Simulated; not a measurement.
Coulomb parameter of the 5f shell of the plutonium ion Pu3+ in the model configuration [Rn] 5f4 6d1, as a second difference U = [E(n + 0.5) + E(n - 0.5) - 2 E(n)] / (0.5)^2 with all orbitals relaxed. "Bare": the charge of the atom changes with n. "Screened": the 6d shell takes up the change at fixed total charge, which measures U(5f,5f) + U(6d,6d) - 2 U(5f,6d). All-electron calculation, Dirac Kohn-Sham, PBE, spin-unpolarised, spherical densities, point nucleus; open shells are shared between the two j in proportion to 2j + 1. Program: a radial shooting solver on a logarithmic mesh with Libxc functionals.

| case | configuration | E - E(n) (eV) |
|---|---|---|
| start | [Rn] 5f4 6d1 | 0.000 |
| bare +0.5 | [Rn] 5f4.5 6d1 | -14.214 |
| bare -0.5 | [Rn] 5f3.5 6d1 | 17.801 |
| screened +0.5 | [Rn] 5f4.5 6d0.5 | -3.577 |
| screened -0.5 | [Rn] 5f3.5 6d1.5 | 4.199 |

U(bare) = 14.349 eV, U(screened by 6d) = 2.487 eV.

Time and hardware: 5 timed runs behind this took 0.35 to 0.38 s of wall time each (median 0.37 s), on one thread (processor not recorded).
